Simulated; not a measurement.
All-electron atom: Au3+ in [Xe] 4f14 5d8. Calculated with a radial shooting solver on a logarithmic mesh with Libxc functionals: scalar-relativistic Kohn-Sham, PBEsol, spin-polarised, spherical densities, point nucleus; open shells are filled with parallel spins first (spin-orbit coupling, left out, can overturn this in heavy ions).

Normalised radial functions P(r) = r R(r), r in bohr:

r,4f down
0.001547,0.0000
0.002421,0.0000
0.003759,0.0000
0.005884,0.0000
0.009136,0.0001
0.0143,0.0005
0.02238,0.0025
0.03475,0.0111
0.05439,0.0463
0.08446,0.1611
0.1322,0.4609
0.2053,0.9688
0.3213,1.4147
0.5028,1.3138
0.7807,0.7514
1.222,0.2379
1.897,0.0369
2.97,0.0019
4.611,0.0000
7.217,0.0000

4f down: eigenvalue -117.64 eV, 0 radial nodes, <r> = 0.498 bohr, 90 % of the charge inside 0.799 bohr.

Run time: the calculation behind this took 0.42 s (wall time) on one thread (processor not recorded).
